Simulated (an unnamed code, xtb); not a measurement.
One start, two levels: [Ga(Et)2]+, reference geometry (rough xTB geometry).

```xyz
15

Ga     0.0599     0.0767     0.2260
C      1.0714     1.7536    -0.6160
C      2.3796     1.3062    -1.2480
H      1.2292     2.4583     0.2086
H      0.3857     2.1900    -1.3512
H      2.2144     0.5893    -2.0542
H      3.0544     0.8690    -0.5117
H      2.8783     2.1753    -1.6786
C     -0.9705    -1.5987     1.0461
C     -2.4711    -1.4423     0.8672
H     -0.6805    -1.6387     2.1022
H     -0.5808    -2.4779     0.5196
H     -2.7498    -1.3797    -0.1862
H     -2.8516    -0.5636     1.3900
H     -2.9684    -2.3176     1.2862
```
Charge +1, spin multiplicity 1.

With GFN2-xTB as run in xtb the first stationary point (very flat minimum (lowest mode 15 cm⁻¹; its symmetry is not resolved)) lies 0.04 kcal/mol below the start; the intended bonds are there, in a shape that is linear; point group C2.

Question: What does B3LYP (VWN5)/def2-TZVP, restricted in the unnamed code give from the same start?

Answer: The same connectivity: the first stationary point (very flat minimum (lowest mode 2i cm⁻¹; its symmetry is not resolved)) lies 6.96 kcal/mol below the start; the intended bonds are there, in a shape that is linear; point group C2.
Distances (Å): Ga1–C2 1.953, Ga1–C9 1.953, C2–C3 1.538, C2–H4 1.094, C2–H5 1.094, C3–H6 1.090, C3–H7 1.090, C3–H8 1.091, C9–C10 1.538, C9–H11 1.094, C9–H12 1.094, C10–H13 1.090, C10–H14 1.090, C10–H15 1.091; angles (°): C2–Ga1–C9 179.6, Ga1–C2–C3 114.2, Ga1–C2–H4 105.5, Ga1–C2–H5 105.5, C3–C2–H4 112.0, C3–C2–H5 112.0, H4–C2–H5 107.0, C2–C3–H6 112.4, C2–C3–H7 112.4, C2–C3–H8 108.6, H6–C3–H7 108.5, H6–C3–H8 107.4, H7–C3–H8 107.4, Ga1–C9–C10 114.2 (the first ones only).  Bonds are judged by distance (1.2 times the sum of covalent radii, 1.32 for bridging hydrogen, 1.5 where pieces are held stiffly; atoms across a flat four-ring of two O, N, S or halogen bridges, and doubly bridged s-block atoms, are not joined).
